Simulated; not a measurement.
Initial-state core-level shifts of neutral meitnerium when its valence configuration changes from [Rn] 5f14 6d7 7s2. Calculated with a radial shooting solver on a logarithmic mesh with Libxc functionals: Dirac Kohn-Sham, PBEsol, spin-unpolarised, spherical densities, finite nucleus; open shells are shared between the two j in proportion to 2j + 1; Fermi nuclear charge, rms radius 6.02 fm (estimated from 0.836 A^(1/3) + 0.57 fm). Shifts are changes of the shell-averaged eigenvalues in eV (positive: less bound); the change of the density at the nucleus, which sets a Mossbauer isomer shift, is in e/bohr^3, on a base of 2.67e+07.

| valence | 1s | 2p | 4f | 5d | density at nucleus |
|---|---|---|---|---|---|
| 5f13 6d7 7s2 7p1 | -11.399 | -11.959 | -12.496 | -10.991 | +1106 |
| 5f14 6d6 7s2 7p1 | -3.765 | -3.842 | -3.820 | -3.817 | +315 |
| 5f14 6d7 7p2 | -4.154 | -4.041 | -4.061 | -4.051 | -2125 |
| 5f13 6d6 7s2 7p2 | -15.247 | -15.910 | -16.408 | -14.880 | +1465 |
| 5f13 6d8 7s1 7p1 | -9.722 | -10.141 | -10.715 | -9.216 | -280 |
| 5f12.5 6d6 7s2 7p2.5 | -21.141 | -22.117 | -22.870 | -20.511 | +2068 |
| 5f14 6d7 7s1 7p1 | -2.207 | -2.150 | -2.160 | -2.155 | -1004 |
| 5f12 6d7 7s2 7p2 | -23.168 | -24.342 | -25.407 | -22.217 | +2287 |
| 5f13.5 6d7.5 7s2 | -3.700 | -3.936 | -4.215 | -3.487 | +384 |

Cost: 10 timed runs behind this took 0.2 to 0.22 s of wall time each (median 0.21 s), on one thread (processor not recorded).
